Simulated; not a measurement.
He II, configuration 1s0.75 2p0.25 (fractional occupations, a model configuration).

All-electron calculation, Dirac Kohn-Sham, exchange-only B88, spin-unpolarised, spherical densities, finite nucleus; open shells fill j = l - 1/2 first; Gaussian nuclear charge, rms radius 1.6755 fm. Program: a radial shooting solver on a logarithmic mesh with Libxc functionals.

Energy parts (Ry):
total: -3.14995
kinetic: 3.15030
electron-nucleus: -6.38659
Hartree: 0.85849
exchange: -0.77215

Orbitals (lengths in bohr, moments of r in powers of bohr):
| orbital | occ. | eigenvalue (Ry) | <r^2> | small-component weight |
|---|---|---|---|---|
| 1s1/2 | 0.75 | -3.14799 | 0.7757 | 5.32e-05 |
| 2p1/2 | 0.25 | -0.46983 | 13.06 | 8.06e-06 |
| 2p3/2 | 0 | -0.46981 | 13.06 | 8.06e-06 |

The highest occupied level is 2p1/2 at -6.392 eV. The density falls to 0.001 e/bohr^3 at r = 2.52 bohr. Summed over all electrons, <r^2> = 3.846 bohr^2, which gives a Langevin (diamagnetic) susceptibility term of -3.05 x 10^-6 cm^3/mol. The electron density at the nucleus is 1.974 e/bohr^3.

The run behind this needed 0.05 s of wall time on one thread (processor not recorded).
